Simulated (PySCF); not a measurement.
PySCF job for BeF₂, SMILES [F][Be][F] (connectivity only; charge and spin as stated), charge -1, multiplicity 2, PBE0/def2-TZVPD. Geometry optimised at B3LYP-D3(BJ)/def2-TZVPD. The multiplicity is an assumed one; other spin states were not compared. The isomer is the one that the SMILES or the coordinates give; other isomers of the formula were not compared.

```python
import numpy as np
from pyscf import gto, scf, dft, lo
from pyscf.data import radii
from pyscf.prop.polarizability import uks as pol

mol = gto.M(
    atom='''
    Be    0.00000000    0.00000000   -0.50539541
    F     0.00000000    1.30353406    0.11231009
    F     0.00000000   -1.30353406    0.11231009
    ''',
    basis='def2-TZVPD',
    charge=-1,
    spin=1,
    max_memory=1600,
    verbose=4,
)
mf = dft.UKS(mol, xc='pbe0').density_fit(auxbasis='def2-universal-jkfit')
mf.grids.level = 3
mf.conv_tol = 1e-10
mf.max_cycle = 100
mf.kernel()
fine, coarse = mf.grids, dft.Grids(mol).set(level=1).build(with_non0tab=True)
for _ in range(3):  # follow internal instabilities
    mf.grids = coarse
    mo, _, stable, _ = mf.stability(return_status=True, nroots=4)
    mf.grids = fine
    if stable:
        break
    mf.kernel(mf.make_rdm1(mo, mf.mo_occ))
mf.analyze()

dm = mf.make_rdm1()
dma, dmb = (dm[0], dm[1]) if dm.ndim == 3 else (dm / 2, dm / 2)
S, Zs, sl = mol.intor('int1e_ovlp'), mol.atom_charges(), mol.aoslice_by_atom()[:, 2:]
def atom_sum(d, blocks=sl):
    return np.array([d[p0:p1].sum() for p0, p1 in blocks])
pop = {'Mulliken': (atom_sum(np.diag(dma @ S)), atom_sum(np.diag(dmb @ S)))}
for name, c in (('lowdin', lo.orth_ao(mol, 'lowdin', pre_orth_ao=None)), ('meta_lowdin', lo.orth_ao(mol, 'meta_lowdin'))):
    c = S @ c
    pop[name] = (atom_sum(np.diag(c.T @ dma @ c)), atom_sum(np.diag(c.T @ dmb @ c)))

for name, (a, b) in pop.items():
    print(name, 'charges', (Zs - a - b).round(4), 'spin', (a - b).round(4))
PS, RS = (dma + dmb) @ S, (dma - dmb) @ S
mayer = np.array([[(PS[a:b, c:d] * PS[c:d, a:b].T + RS[a:b, c:d] * RS[c:d, a:b].T).sum() for c, d in sl] for a, b in sl])
c = S @ lo.orth_ao(mol, 'lowdin', pre_orth_ao=None)
wa, wb = c.T @ dma @ c, c.T @ dmb @ c
wiberg = np.array([[2 * (wa[a:b, e:f]**2 + wb[a:b, e:f]**2).sum() for e, f in sl] for a, b in sl])
for i in range(mol.natm):
    for j in range(i):
        if max(mayer[i, j], wiberg[i, j]) > 0.1:
            print(f'bond order {mol.atom_symbol(j)}{j + 1}-{mol.atom_symbol(i)}{i + 1}: Mayer {mayer[i, j]:.3f}, Wiberg (Lowdin) {wiberg[i, j]:.3f}')
# multipoles about the centre of nuclear charge
Zn = np.array([gto.charge(mol.atom_pure_symbol(i)) for i in range(mol.natm)])
O = Zn @ mol.atom_coords() / Zn.sum()
R = mol.atom_coords() - O
with mol.with_common_orig(O):
    r, rr = mol.intor('int1e_r'), mol.intor('int1e_rr').reshape(3, 3, mol.nao, mol.nao)
dip = (Zs @ R - np.einsum('xij,ij->x', r, dma + dmb)) * 2.541746473
q2 = np.einsum('a,ax,ay->xy', Zs, R, R) - np.einsum('xyij,ij->xy', rr, dma + dmb)
quad = (1.5 * q2 - 0.5 * np.trace(q2) * np.eye(3)) * 1.3450342
print('dipole / D', dip.round(4), 'traceless quadrupole (Buckingham) / D A', quad.round(4))
# charges fitted to the electrostatic potential on shells of 1.4 to 2.0 van der Waals radii
rv = radii.VDW[Zn]
leb = dft.LebedevGrid.MakeAngularGrid(50)[:, :3]
pts = np.vstack([p for s in (1.4, 1.6, 1.8, 2.0) for i in range(mol.natm) for p in [mol.atom_coord(i) + s * rv[i] * leb]
                 for p in [p[(np.linalg.norm(p[:, None] - mol.atom_coords(), axis=2) >= s * rv - 1e-6).all(1)]]])
A = 1 / np.linalg.norm(pts[:, None] - mol.atom_coords(), axis=2)
V = A @ Zs - np.hstack([np.einsum('gij,ij->g', mol.intor('int1e_grids', grids=p), dma + dmb) for p in np.array_split(pts, 40)])
n = mol.natm
esp = np.linalg.solve(np.block([[A.T @ A, np.ones((n, 1))], [np.ones((1, n)), np.zeros((1, 1))]]), np.r_[A.T @ V, mol.charge])[:n]
print('ESP charges', esp.round(4))
p = pol.Polarizability(mf)
p.max_cycle_cphf = 60
try:
    alpha = p.polarizability()
except RuntimeError as err:
    print('polarisability failed:', err)
```

Output:

```
PySCF version 2.14.0

[INPUT] verbose = 4
[INPUT] num. atoms = 3
[INPUT] num. electrons = 23
[INPUT] charge = -1
[INPUT] spin (= nelec alpha-beta = 2S) = 1
[INPUT] symmetry False subgroup None
[INPUT] Mole.unit = angstrom
[INPUT] Symbol           X                Y                Z      unit          X                Y                Z       unit  Magmom
[INPUT]  1 Be     0.000000000000   0.000000000000  -0.505395410000 AA    0.000000000000   0.000000000000  -0.955058909512 Bohr   0.0
[INPUT]  2 F      0.000000000000   1.303534060000   0.112310090000 AA    0.000000000000   2.463322367442   0.212235311125 Bohr   0.0
[INPUT]  3 F      0.000000000000  -1.303534060000   0.112310090000 AA    0.000000000000  -2.463322367442   0.212235311125 Bohr   0.0

nuclear repulsion = 42.8545008680156
number of shells = 38
number of NR pGTOs = 141
number of NR cGTOs = 102
basis = def2-TZVPD
ecp = {}


[settings echo left out]
init E= -214.377369895421
  alpha nocc = 12  HOMO = -0.121824857151772  LUMO = -0.011231746341997
  beta  nocc = 11  HOMO = -0.533547603673069  LUMO = -0.121824857151772

WARN: HOMO -0.121824857151772 >= LUMO -0.121824857151772

cycle= 1 E= -214.321428670658  delta_E= 0.0559  |g|= 0.618  |ddm|= 1.24
  alpha nocc = 12  HOMO = 0.0868634084918298  LUMO = 0.173467418445516
  beta  nocc = 11  HOMO = 0.0147252158747491  LUMO = 0.166438744997854
  HOMO = 0.0868634084918  LUMO = 0.166438744998  gap/eV = 2.16536
cycle= 2 E= -214.05603148392  delta_E= 0.265  |g|= 1.15  |ddm|= 1.47
  alpha nocc = 12  HOMO = 0.0560037553133341  LUMO = 0.163397459029355
  beta  nocc = 11  HOMO = -0.17453010743531  LUMO = 0.148439790338694
  HOMO = 0.0560037553133  LUMO = 0.148439790339  gap/eV = 2.51531
cycle= 3 E= -214.464088183092  delta_E= -0.408  |g|= 0.0258  |ddm|= 0.676
  alpha nocc = 12  HOMO = 0.0419960570158011  LUMO = 0.161455557258941
  beta  nocc = 11  HOMO = -0.189063978128184  LUMO = 0.138340282807937
  HOMO = 0.0419960570158  LUMO = 0.138340282808  gap/eV = 2.62166
[...]
MO #78  energy= 7.10792772395352   | 7.10884450196845   occ= 0 | 0
MO #79  energy= 7.11321210523009   | 7.11397928065137   occ= 0 | 0
MO #80  energy= 7.11443584232193   | 7.11520727467096   occ= 0 | 0
MO #81  energy= 7.11767643717161   | 7.11812045186745   occ= 0 | 0
MO #82  energy= 7.11775142277161   | 7.11819237652781   occ= 0 | 0
MO #83  energy= 7.11803827860809   | 7.1185412166036    occ= 0 | 0
MO #84  energy= 7.1191520704748    | 7.11942092518923   occ= 0 | 0
MO #85  energy= 7.1238506661033    | 7.12487929156396   occ= 0 | 0
MO #86  energy= 7.14053882205598   | 7.14216874211209   occ= 0 | 0
MO #87  energy= 7.17475990327929   | 7.17544308197302   occ= 0 | 0
MO #88  energy= 7.29162452010124   | 7.29351374450075   occ= 0 | 0
MO #89  energy= 7.56000739825501   | 7.56327891502621   occ= 0 | 0
MO #90  energy= 8.11804538121907   | 8.12588984927008   occ= 0 | 0
MO #91  energy= 8.68896317023709   | 8.6896236377732    occ= 0 | 0
MO #92  energy= 8.69052479868625   | 8.69264150747926   occ= 0 | 0
MO #93  energy= 8.69773891082191   | 8.69920050230638   occ= 0 | 0
MO #94  energy= 8.70104397223549   | 8.7034247847386    occ= 0 | 0
MO #95  energy= 8.71013116981144   | 8.71121734032552   occ= 0 | 0
MO #96  energy= 8.71403074106747   | 8.71440553557107   occ= 0 | 0
MO #97  energy= 8.71408449136119   | 8.71588702797912   occ= 0 | 0
MO #98  energy= 8.76488989425128   | 8.76785294242936   occ= 0 | 0
MO #99  energy= 8.98849509287997   | 8.9900390619641    occ= 0 | 0
MO #100 energy= 9.02314700124288   | 9.02610504331945   occ= 0 | 0
MO #101 energy= 57.311505867784    | 57.3123963018791   occ= 0 | 0
MO #102 energy= 57.3995575535078   | 57.400460164849    occ= 0 | 0

To work with the spin densities directly, `use mulliken_meta_spin()` only printing them here.

 ** Mulliken spin pop alpha/beta on meta-lowdin orthogonal AOs **
 ** Mulliken Spin Density (per AO)  **
spin_pop of  0 Be 1s        0.00001
spin_pop of  0 Be 2s        0.53061
spin_pop of  0 Be 3s        0.06782
spin_pop of  0 Be 4s        0.00611
spin_pop of  0 Be 5s        0.04890
spin_pop of  0 Be 2px       0.00264
spin_pop of  0 Be 2py       0.00014
spin_pop of  0 Be 2pz       0.11102
spin_pop of  0 Be 3px      -0.00011
spin_pop of  0 Be 3py       0.00016
spin_pop of  0 Be 3pz       0.03481
spin_pop of  0 Be 4px       0.00000
spin_pop of  0 Be 4py      -0.00002
spin_pop of  0 Be 4pz       0.00410
spin_pop of  0 Be 5px       0.00003
spin_pop of  0 Be 5py      -0.00000
spin_pop of  0 Be 5pz       0.00601
spin_pop of  0 Be 3dxy      0.00021
spin_pop of  0 Be 3dyz      0.00025
spin_pop of  0 Be 3dz^2     0.01039
spin_pop of  0 Be 3dxz     -0.00011
spin_pop of  0 Be 3dx2-y2    0.00053
spin_pop of  1 F 1s       -0.00000
spin_pop of  1 F 2s        0.01773
spin_pop of  1 F 3s        0.01156
spin_pop of  1 F 4s        0.00033
spin_pop of  1 F 5s        0.00354
spin_pop of  1 F 6s        0.00455
spin_pop of  1 F 2px      -0.00217
spin_pop of  1 F 2py       0.00509
spin_pop of  1 F 2pz       0.00744
spin_pop of  1 F 3px       0.00044
spin_pop of  1 F 3py       0.00519
spin_pop of  1 F 3pz       0.00329
spin_pop of  1 F 4px       0.00003
spin_pop of  1 F 4py       0.00136
spin_pop of  1 F 4pz       0.00750
spin_pop of  1 F 5px      -0.00003
spin_pop of  1 F 5py       0.00256
spin_pop of  1 F 5pz       0.00638
spin_pop of  1 F 3dxy      0.00006
spin_pop of  1 F 3dyz      0.00005
spin_pop of  1 F 3dz^2     0.00095
spin_pop of  1 F 3dxz      0.00002
spin_pop of  1 F 3dx2-y2    0.00115
spin_pop of  1 F 4dxy      0.00011
spin_pop of  1 F 4dyz      0.00052
spin_pop of  1 F 4dz^2     0.00253
spin_pop of  1 F 4dxz      0.00003
spin_pop of  1 F 4dx2-y2    0.00160
spin_pop of  1 F 5dxy      0.00014
spin_pop of  1 F 5dyz      0.00170
spin_pop of  1 F 5dz^2     0.00353
spin_pop of  1 F 5dxz      0.00004
spin_pop of  1 F 5dx2-y2    0.00097
spin_pop of  1 F 4f-3      0.00001
spin_pop of  1 F 4f-2      0.00000
spin_pop of  1 F 4f-1      0.00002
spin_pop of  1 F 4f+0      0.00000
spin_pop of  1 F 4f+1     -0.00000
spin_pop of  1 F 4f+2      0.00000
spin_pop of  1 F 4f+3      0.00000
spin_pop of  2 F 1s       -0.00000
spin_pop of  2 F 2s        0.01773
spin_pop of  2 F 3s        0.01156
spin_pop of  2 F 4s        0.00033
spin_pop of  2 F 5s        0.00354
spin_pop of  2 F 6s        0.00455
spin_pop of  2 F 2px      -0.00217
spin_pop of  2 F 2py       0.00509
spin_pop of  2 F 2pz       0.00744
spin_pop of  2 F 3px       0.00044
spin_pop of  2 F 3py       0.00519
spin_pop of  2 F 3pz       0.00329
spin_pop of  2 F 4px       0.00003
spin_pop of  2 F 4py       0.00136
spin_pop of  2 F 4pz       0.00750
spin_pop of  2 F 5px      -0.00003
spin_pop of  2 F 5py       0.00256
spin_pop of  2 F 5pz       0.00638
spin_pop of  2 F 3dxy      0.00006
spin_pop of  2 F 3dyz      0.00005
spin_pop of  2 F 3dz^2     0.00095
spin_pop of  2 F 3dxz      0.00002
spin_pop of  2 F 3dx2-y2    0.00115
spin_pop of  2 F 4dxy      0.00011
spin_pop of  2 F 4dyz      0.00052
spin_pop of  2 F 4dz^2     0.00253
spin_pop of  2 F 4dxz      0.00003
spin_pop of  2 F 4dx2-y2    0.00160
spin_pop of  2 F 5dxy      0.00014
spin_pop of  2 F 5dyz      0.00170
spin_pop of  2 F 5dz^2     0.00353
spin_pop of  2 F 5dxz      0.00004
spin_pop of  2 F 5dx2-y2    0.00097
spin_pop of  2 F 4f-3      0.00001
spin_pop of  2 F 4f-2      0.00000
spin_pop of  2 F 4f-1      0.00002
spin_pop of  2 F 4f+0      0.00000
spin_pop of  2 F 4f+1     -0.00000
spin_pop of  2 F 4f+2      0.00000
spin_pop of  2 F 4f+3      0.00000
 ** Mulliken Spin Density (per atom)  **
spin density of  0 Be =      0.82349
spin density of  1 F =      0.08826
spin density of  2 F =      0.08826
 ** Mulliken pop alpha/beta on meta-lowdin orthogonal AOs **
 ** Mulliken pop       alpha | beta **
pop of  0 Be 1s        0.99991 | 0.99990
pop of  0 Be 2s        0.65395 | 0.12334
pop of  0 Be 3s        0.06944 | 0.00162
pop of  0 Be 4s        0.00615 | 0.00004
pop of  0 Be 5s        0.04898 | 0.00008
pop of  0 Be 2px       0.01510 | 0.01246
pop of  0 Be 2py       0.01289 | 0.01275
pop of  0 Be 2pz       0.12088 | 0.00986
pop of  0 Be 3px       0.00192 | 0.00204
pop of  0 Be 3py       0.00615 | 0.00600
pop of  0 Be 3pz       0.03734 | 0.00253
pop of  0 Be 4px       0.00002 | 0.00001
pop of  0 Be 4py       0.00106 | 0.00108
pop of  0 Be 4pz       0.00426 | 0.00016
pop of  0 Be 5px       0.00052 | 0.00049
pop of  0 Be 5py       0.00178 | 0.00178
pop of  0 Be 5pz       0.00674 | 0.00072
pop of  0 Be 3dxy      0.00233 | 0.00212
pop of  0 Be 3dyz      0.00153 | 0.00128
pop of  0 Be 3dz^2     0.01103 | 0.00065
pop of  0 Be 3dxz      0.00002 | 0.00013
pop of  0 Be 3dx2-y2    0.00109 | 0.00056
pop of  1 F 1s        0.99998 | 0.99998
pop of  1 F 2s        0.98223 | 0.96450
pop of  1 F 3s        0.01249 | 0.00093
pop of  1 F 4s        0.00052 | 0.00019
pop of  1 F 5s        0.00382 | 0.00028
pop of  1 F 6s        0.00477 | 0.00022
pop of  1 F 2px       0.98242 | 0.98459
pop of  1 F 2py       0.96961 | 0.96452
pop of  1 F 2pz       0.98404 | 0.97660
pop of  1 F 3px       0.00446 | 0.00402
pop of  1 F 3py       0.00663 | 0.00143
pop of  1 F 3pz       0.00639 | 0.00310
pop of  1 F 4px       0.00011 | 0.00008
pop of  1 F 4py       0.00250 | 0.00113
pop of  1 F 4pz       0.00775 | 0.00025
pop of  1 F 5px       0.00018 | 0.00020
pop of  1 F 5py       0.00296 | 0.00040
pop of  1 F 5pz       0.00659 | 0.00021
pop of  1 F 3dxy      0.00085 | 0.00079
pop of  1 F 3dyz      0.00151 | 0.00145
pop of  1 F 3dz^2     0.00142 | 0.00048
pop of  1 F 3dxz      0.00018 | 0.00016
pop of  1 F 3dx2-y2    0.00231 | 0.00116
pop of  1 F 4dxy      0.00077 | 0.00066
pop of  1 F 4dyz      0.00104 | 0.00052
pop of  1 F 4dz^2     0.00284 | 0.00030
pop of  1 F 4dxz      0.00017 | 0.00014
pop of  1 F 4dx2-y2    0.00187 | 0.00027
pop of  1 F 5dxy      0.00074 | 0.00060
pop of  1 F 5dyz      0.00198 | 0.00027
pop of  1 F 5dz^2     0.00378 | 0.00024
pop of  1 F 5dxz      0.00015 | 0.00011
pop of  1 F 5dx2-y2    0.00123 | 0.00026
pop of  1 F 4f-3      0.00004 | 0.00003
pop of  1 F 4f-2      0.00001 | 0.00001
pop of  1 F 4f-1      0.00004 | 0.00002
pop of  1 F 4f+0      0.00002 | 0.00002
pop of  1 F 4f+1      0.00000 | 0.00000
pop of  1 F 4f+2      0.00005 | 0.00005
pop of  1 F 4f+3      0.00002 | 0.00001
pop of  2 F 1s        0.99998 | 0.99998
pop of  2 F 2s        0.98223 | 0.96450
pop of  2 F 3s        0.01249 | 0.00093
pop of  2 F 4s        0.00052 | 0.00019
pop of  2 F 5s        0.00382 | 0.00028
pop of  2 F 6s        0.00477 | 0.00022
pop of  2 F 2px       0.98242 | 0.98459
pop of  2 F 2py       0.96961 | 0.96452
pop of  2 F 2pz       0.98404 | 0.97660
pop of  2 F 3px       0.00446 | 0.00402
pop of  2 F 3py       0.00663 | 0.00143
pop of  2 F 3pz       0.00639 | 0.00310
pop of  2 F 4px       0.00011 | 0.00008
pop of  2 F 4py       0.00250 | 0.00113
pop of  2 F 4pz       0.00775 | 0.00025
pop of  2 F 5px       0.00018 | 0.00020
pop of  2 F 5py       0.00296 | 0.00040
pop of  2 F 5pz       0.00659 | 0.00021
pop of  2 F 3dxy      0.00085 | 0.00079
pop of  2 F 3dyz      0.00151 | 0.00145
pop of  2 F 3dz^2     0.00142 | 0.00048
pop of  2 F 3dxz      0.00018 | 0.00016
pop of  2 F 3dx2-y2    0.00231 | 0.00116
pop of  2 F 4dxy      0.00077 | 0.00066
pop of  2 F 4dyz      0.00104 | 0.00052
pop of  2 F 4dz^2     0.00284 | 0.00030
pop of  2 F 4dxz      0.00017 | 0.00014
pop of  2 F 4dx2-y2    0.00187 | 0.00027
pop of  2 F 5dxy      0.00074 | 0.00060
pop of  2 F 5dyz      0.00198 | 0.00027
pop of  2 F 5dz^2     0.00378 | 0.00024
pop of  2 F 5dxz      0.00015 | 0.00011
pop of  2 F 5dx2-y2    0.00123 | 0.00026
pop of  2 F 4f-3      0.00004 | 0.00003
pop of  2 F 4f-2      0.00001 | 0.00001
pop of  2 F 4f-1      0.00004 | 0.00002
pop of  2 F 4f+0      0.00002 | 0.00002
pop of  2 F 4f+1      0.00000 | 0.00000
pop of  2 F 4f+2      0.00005 | 0.00005
pop of  2 F 4f+3      0.00002 | 0.00001
In total            12.00000 | 11.00000
 [note: PySCF takes these on meta-Lowdin orbitals]
 ** Mulliken atomic charges   ( Nelec_alpha | Nelec_beta ) **
charge of  0Be =      0.81734  (     2.00307      1.17959 )
charge of  1F =     -0.90867  (     4.99846      4.91021 )
charge of  2F =     -0.90867  (     4.99846      4.91021 )

WARN: System has nonzero charge -1; the dipole moment is origin-dependent.
Location of origin: [0. 0. 0.]

Dipole moment(X, Y, Z, Debye): -0.00000,  0.00000,  3.86221
Mulliken charges [-0.6606 -0.1697 -0.1697] spin [ 1.2109 -0.1054 -0.1054]
lowdin charges [-0.2187 -0.3906 -0.3906] spin [0.8263 0.0869 0.0869]
meta_lowdin charges [ 0.8173 -0.9087 -0.9087] spin [0.8235 0.0883 0.0883]
bond order Be1-F2: Mayer 0.780, Wiberg (Lowdin) 1.479
bond order Be1-F3: Mayer 0.780, Wiberg (Lowdin) 1.479
bond order F2-F3: Mayer 0.015, Wiberg (Lowdin) 0.219
dipole / D [-0.      0.      3.8622] traceless quadrupole (Buckingham) / D A [[ 8.5682  0.      0.    ]
 [ 0.     -2.7077 -0.    ]
 [ 0.     -0.     -5.8605]]
ESP charges [-0.5124 -0.2438 -0.2438]
Isotropic polarizability 135.389166705
Polarizability anisotropy 58.0341249801
```

Self-consistency was reached.
